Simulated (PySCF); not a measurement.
ClMg (SMILES [Mg+][Cl]), charge +1, singlet, at a GFN2-xTB geometry (such geometries of metal compounds can be far from the true shape).

The PySCF input:
```python
from pyscf import gto, scf, dft, solvent

mol = gto.Mole()
mol.atom = '''
    Mg   -0.00000000   -0.00000000   -1.21073878
    Cl    0.00000000    0.00000000    0.85463914
'''
mol.basis = 'cc-pvdz'
mol.charge = 1
mol.verbose = 3
mol.build()

mf = dft.RKS(mol)
mf.xc = 'b3lyp'
mf = mf.PCM()
mf.with_solvent.method = 'IEF-PCM'
mf.with_solvent.eps = 2.3741
mf.kernel()
```

Question: Predict the HOMO-LUMO gap from B3LYP/cc-pVDZ, IEF-PCM(toluene) (PySCF).

Answer: 4.86 eV

Question: Predict the number of basis functions from B3LYP/cc-pVDZ, IEF-PCM(toluene).

Answer: 36

Question: Give the Mulliken (on the basis functions themselves) charges in atom order at the level B3LYP/cc-pVDZ, IEF-PCM(toluene).

Answer: Mg1 1.17, Cl2 -0.17

Question: What is the computed nuclear repulsion energy (B3LYP/cc-pVDZ, IEF-PCM(toluene))?

Answer: 52.2675 Eh

Question: Estimate the HOMO energy that B3LYP/cc-pVDZ, IEF-PCM(toluene) returns for this input.

Answer: -10.80 eV
